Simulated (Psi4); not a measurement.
C4H7BrSn (SMILES C=[CH][SnH]([Br])[CH]=C), singlet, at a GFN2-xTB geometry (such geometries of metal compounds can be far from the true shape) (core potentials on Sn).

Input for Psi4:
```
memory 2 GB

molecule mol {
0 1
Sn    0.032951   -0.454731   -0.348373
Br   -0.020050    2.018378    0.001383
C    -2.019318   -1.109973   -0.049344
C    -2.387801   -1.961059    0.885122
C     1.547657   -1.232165    1.002557
C     2.651772   -1.821024    0.595349
H     0.540410   -0.591906   -1.998930
H    -2.745224   -0.664309   -0.713716
H    -1.688650   -2.420868    1.565206
H    -3.422352   -2.245421    1.012918
H     1.349653   -1.084067    2.054963
H     3.391755   -2.181210    1.295664
H     2.874759   -1.973550   -0.447969
}

set {
  basis def2-sv(p)
  reference rks
}

energy('pbe')
print_variables()
```

Q: What is the computed number of basis functions (PBE/def2-SV(P) in Psi4 1.11)?

A: 128

Q: Give the dipole moment at the level PBE/def2-SV(P).

A: 3.04 D

Q: Estimate the total energy that PBE/def2-SV(P) returns for this input.

A: -2944.0037 Eh

Q: Give the nuclear repulsion energy at the level PBE/def2-SV(P).

A: 523.9426 Eh
